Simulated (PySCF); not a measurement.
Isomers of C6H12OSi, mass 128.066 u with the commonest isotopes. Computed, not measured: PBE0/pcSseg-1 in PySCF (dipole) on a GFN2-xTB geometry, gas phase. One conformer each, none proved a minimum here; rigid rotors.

Question: Order these by out-of-plane moment Σ m c² = (Ia + Ib − Ic)/2, largest first.
A. `[CH2:1]=[C:2]([CH3:3])/[C:4]([CH3:5])=[CH:6]\[O:7][SiH3:8]` with C1–C2–C4–C5 -7°, C4–C6–O7–Si8 -179°
B. `[CH2:1]=[C:2]1[C@@H:3]([CH2:4][CH3:5])[C@H:6]1[SiH2:7][OH:8]` with C2–C3–C4–C5 -85°, C3–C6–Si7–O8 62°, C6–Si7–O8–H 46°
C. `[CH3:1]/[CH:2]=[CH:3]/[C:4](=[O:5])[CH2:6][CH2:7][SiH3:8]` with C2–C3–C4–O5 170°, C3–C4–C6–C7 -162°, C4–C6–C7–Si8 -44°
D. `[CH2:1]=[CH:2][C@@:3]([CH3:4])([CH:5]=[O:6])[CH2:7][SiH3:8]` with C1–C2–C3–C4 -1°, C2–C3–C5–O6 104°, C2–C3–C7–Si8 -179°
E. `[CH3:1][C:2]#[C:3][CH2:4][Si@@H:5]([CH3:6])[O:7][CH3:8]` with C3–C4–Si5–C6 65°, C4–Si5–O7–C8 -177°
F. `[CH2:1]=[C:2]([CH3:3])[Si:4]([CH3:5])([CH3:6])[CH:7]=[O:8]` with C1–C2–Si4–C5 -128°, C2–Si4–C7–O8 57°
G. `[CH2:1]=[C:2]([CH3:3])[C@@:4]1([CH2:5][OH:6])[CH2:7][SiH2:8]1` with C1–C2–C4–C5 -125°, C2–C4–C5–O6 -161°, C4–C5–O6–H -176°

Answer: F (101.10 u·Å²), B (78.64 u·Å²), G (75.89 u·Å²), D (62.75 u·Å²), E (22.19 u·Å²), C (13.86 u·Å²), A (6.73 u·Å²).

Question: Order these by rotational constant C, largest first.
A. `[CH3:1]/[CH:2]=[CH:3]/[C:4](=[O:5])[CH2:6][CH2:7][SiH3:8]` with C2–C3–C4–O5 170°, C3–C4–C6–C7 -162°, C4–C6–C7–Si8 -44°
B. `[CH2:1]=[C:2]([CH3:3])[Si:4]([CH3:5])([CH3:6])[CH:7]=[O:8]` with C1–C2–Si4–C5 -128°, C2–Si4–C7–O8 57°
C. `[CH2:1]=[C:2]1[C@@H:3]([CH2:4][CH3:5])[C@H:6]1[SiH2:7][OH:8]` with C2–C3–C4–C5 -85°, C3–C6–Si7–O8 62°, C6–Si7–O8–H 46°
D. `[CH2:1]=[CH:2][C@@:3]([CH3:4])([CH:5]=[O:6])[CH2:7][SiH3:8]` with C1–C2–C3–C4 -1°, C2–C3–C5–O6 104°, C2–C3–C7–Si8 -179°
E. `[CH2:1]=[C:2]([CH3:3])/[C:4]([CH3:5])=[CH:6]\[O:7][SiH3:8]` with C1–C2–C4–C5 -7°, C4–C6–O7–Si8 -179°
F. `[CH3:1][C:2]#[C:3][CH2:4][Si@@H:5]([CH3:6])[O:7][CH3:8]` with C3–C4–Si5–C6 65°, C4–Si5–O7–C8 -177°
G. `[CH2:1]=[C:2]([CH3:3])[C@@:4]1([CH2:5][OH:6])[CH2:7][SiH2:8]1` with C1–C2–C4–C5 -125°, C2–C4–C5–O6 -161°, C4–C5–O6–H -176°

Answer: G (1163 MHz), B (1134 MHz), C (1020 MHz), D (989.2 MHz), E (731.3 MHz), A (653.3 MHz), F (615.0 MHz).

Question: Order these by rotational constant A, largest first.
A. `[CH2:1]=[C:2]([CH3:3])/[C:4]([CH3:5])=[CH:6]\[O:7][SiH3:8]` with C1–C2–C4–C5 -7°, C4–C6–O7–Si8 -179°
B. `[CH2:1]=[C:2]([CH3:3])[Si:4]([CH3:5])([CH3:6])[CH:7]=[O:8]` with C1–C2–Si4–C5 -128°, C2–Si4–C7–O8 57°
C. `[CH2:1]=[C:2]1[C@@H:3]([CH2:4][CH3:5])[C@H:6]1[SiH2:7][OH:8]` with C2–C3–C4–C5 -85°, C3–C6–Si7–O8 62°, C6–Si7–O8–H 46°
D. `[CH3:1]/[CH:2]=[CH:3]/[C:4](=[O:5])[CH2:6][CH2:7][SiH3:8]` with C2–C3–C4–O5 170°, C3–C4–C6–C7 -162°, C4–C6–C7–Si8 -44°
E. `[CH3:1][C:2]#[C:3][CH2:4][Si@@H:5]([CH3:6])[O:7][CH3:8]` with C3–C4–Si5–C6 65°, C4–Si5–O7–C8 -177°
F. `[CH2:1]=[C:2]([CH3:3])[C@@:4]1([CH2:5][OH:6])[CH2:7][SiH2:8]1` with C1–C2–C4–C5 -125°, C2–C4–C5–O6 -161°, C4–C5–O6–H -176°
G. `[CH2:1]=[CH:2][C@@:3]([CH3:4])([CH:5]=[O:6])[CH2:7][SiH3:8]` with C1–C2–C3–C4 -1°, C2–C3–C5–O6 104°, C2–C3–C7–Si8 -179°

Answer: D (5185 MHz), E (4422 MHz), A (3207 MHz), G (2467 MHz), F (2283 MHz), C (2215 MHz), B (1672 MHz).

```tsv
SMILES	point group	Ia (u·Å²)	Ib (u·Å²)	Ic (u·Å²)	κ	μa (D)	μb (D)	μc (D)
C/C=C/C(=O)CC[SiH3]	C1	97.47	703.77	773.52	-0.97	4.69	2.35	0.05
C=C(C)[Si](C)(C)C=O	C1	302.34	345.54	445.67	0.22	0.67	2.40	0.26
C=C[C@@](C)(C=O)C[SiH3]	C1	204.88	431.52	510.90	-0.75	1.97	1.87	0.58
C=C(C)/C(C)=C\O[SiH3]	C1	157.59	546.95	691.08	-0.84	1.28	0.82	0.03
CC#CC[Si@@H](C)OC	C1	114.29	751.89	821.80	-0.97	0.74	1.07	0.19
C=C(C)[C@@]1(CO)C[SiH2]1	C1	221.36	364.79	434.37	-0.60	0.35	1.78	0.04
C=C1[C@@H](CC)[C@H]1[SiH2]O	C1	228.19	424.77	495.69	-0.72	0.78	1.05	0.36
```

Cost: 7 timed runs behind this (PBE0/pcSseg-1 NMR shielding; inputs of 20 atoms) took 34 to 86 s of wall time each (median 68 s), on one thread of various Arm Neoverse processors. The hosts were shared with other jobs.
